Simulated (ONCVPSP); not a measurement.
# LDA (Perdew-Zunger) ONCV dataset for Fr, scalar-relativistic all-electron reference.

francium, optimised norm-conserving Vanderbilt (ONCV), made with ONCVPSP 4.0.1 (LDA (Perdew-Zunger), scalar-relativistic). Core [Rn], reference 6d0.5 7s0.5. Waves: 7s: rc 3.30 bohr, ncon 4, nbas 7, qcut 1.8 1/bohr, local; p scattering state at 0.05 Ha: rc 3.30 bohr, ncon 4, nbas 7, qcut 3 1/bohr, 2 projectors, debl 2.4 Ha; 6d: rc 4.00 bohr, ncon 3, nbas 8, qcut 2.2 1/bohr, 2 projectors, debl 1.5 Ha. Local part: the s channel. Core correction: Teter function fitted to the true core (icmod 2), fcfact 0.6.

All-electron outer shells of the reference configuration (LDA (Perdew-Zunger), scalar-relativistic, ld1.x):

```json
{"shell": "6p", "level (eV)": "-12.61", "outermost node (bohr)": "1.01", "outermost maximum (bohr)": "1.93"}
{"shell": "7s", "level (eV)": "-2.50", "outermost node (bohr)": "2.11", "outermost maximum (bohr)": "4.47"}
{"shell": "6d", "level (eV)": "-0.51", "outermost node (bohr)": "1.29", "outermost maximum (bohr)": "4.20"}
```

**Question.** Does this generation succeed?

**Answer.** No. ONCVPSP 4.0.1 stopped with "optimize: ERROR ps0norm > uunorm, code will stop": the continuity conditions at rc already need more norm inside rc than the all-electron wave has, so norm conservation cannot be met. It happened in the s channel.

Timing: the ONCVPSP run behind this lasted 0.43 s of wall time on one thread (processor not recorded).
